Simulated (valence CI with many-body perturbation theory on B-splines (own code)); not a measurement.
**Questions on Fm LXX**

Computed by valence CI with perturbative core correlation (CI+MBPT): three valence electrons over a frozen Dirac-Fock core [Ar] 3d10, radial functions for each j: 11 s, 11 p, 10 d, 8 f, 5 g, 2 h, with the one-electron correlation potential Σ1 (screened to all orders), the two-electron term Σ2, the three-electron term Σ3, Breit, model QED; selected single and double excitations, second order for the rest, scaled by the run's own slope (own B-spline code, finite nucleus).

No measured spectrum was set against this ion. As an estimate, large intervals hold to a few tenths of a per cent, small ones and those within an open d or f shell to about a per cent.

Levels are named by their leading jj configuration (3d3/2^4 stands for four electrons in 3d with j = 3/2), which in mixed levels can hold well under half, so a name can repeat and another be missing.

Rates and lifetimes use the calculated energies. Strong lines usually hold to 10 to 20 %, long lifetimes can be off by a factor of two.

(1) What is the ground level?

(2) Where does the other parity begin?

(3) What is the ionisation energy?

(4) Name the longest-lived excited levels whose lifetime is computed, and their main decay.

(5) How well does LS coupling describe the low levels?

## Answers

(1) (4s^2 4p1/2) J=1/2, composition 100 % 4s²4p ²P°, g = 0.650.

(2) At (4s 4p1/2^2) J=1/2, 173.1 eV.

(3) 5517.2 eV; NIST lists 5510 ± 50 eV (theoretical).

(4) (4s 4p3/2 4d5/2) J=9/2 at 1493.9 eV lives 1.27 ns, mostly by M1 to (4s 4p1/2 4d5/2) J=7/2; (4s^2 4p3/2) J=3/2 at 500.8 eV lives 611 ps, mostly by E1 to (4s 4p1/2^2) J=1/2.

(5) Among the lowest 20 levels the leading LS term, summed over configurations, holds 64 % on average. For single configurations the figures are 64 % in LS and 98 % in jj coupling. Terms mix most in the J = 3/2 level at 935.2 eV, where the leading one holds 32 %.

The run behind this took 2.3 min of wall time on one thread of Intel Xeon Platinum 8259CL (Skylake/Cascade Lake). The host was shared with other jobs.
